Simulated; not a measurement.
The numbers below are computed, except where a source is named.
Ionisation ladder of krypton, from Kr23+ to Kr30+. Each ion is in the ground configuration listed by NIST, and IE = E(next ion) - E(this ion). Level of theory: Dirac Kohn-Sham, PBE, spin-unpolarised, spherical densities, finite nucleus; open shells fill j = l - 1/2 first; Fermi nuclear charge, rms radius 4.1884 fm (a radial shooting solver on a logarithmic mesh with Libxc functionals).

species  configuration  IE, Delta-SCF (eV)  -e(HOMO) (eV)   HOMO  <r> HOMO (bohr)  IE, NIST (eV)       kind  error (eV)
Kr23+     [Ne] 3s2 3p1              1050.6         1024.6  3p1/2            0.434           1042  semi-emp.        +8.6
Kr24+         [Ne] 3s2              1157.1         1132.3  3s1/2            0.446           1155  semi-emp.        +2.1
Kr25+         [Ne] 3s1              1206.8         1181.8  3s1/2            0.442         1205.2  semi-emp.        +1.6
Kr26+             [Ne]              2930.5         2857.8  2p3/2            0.158           2929  semi-emp.        +1.6
Kr27+     [He] 2s2 2p5              3077.4         3003.6  2p3/2            0.155           3072  semi-emp.        +5.4
Kr28+     [He] 2s2 2p4              3226.6         3151.7  2p3/2            0.154           3228  semi-emp.        -1.4
Kr29+     [He] 2s2 2p3              3377.8         3301.9  2p3/2            0.152           3380  semi-emp.        -2.2
Kr30+     [He] 2s2 2p2              3595.5         3517.0  2p1/2            0.146           3584  semi-emp.       +11.5

Reference values: NIST Atomic Spectra Database (exp. = measured, semi-emp. = semi-empirical, theory = theoretical value adopted there). The ionisation energy per charge of the ion left behind rises most, in proportion, at Kr26+ ([Ne]), from 46.415 to 108.54 eV. Against the entries that are not theoretical the mean signed error is +0.2 % and the largest +0.8 %. Spin polarisation and multiplet splitting are left out, so open shells lie too high by an amount that depends on their filling.

Beside tabulated values, note that spin-unpolarised runs miss the spin-polarisation part of the exchange energy of open shells.

Run times: 9 timed runs behind this took 0.05 to 5.4 s of wall time each (median 0.06 s), on one thread (processor not recorded).
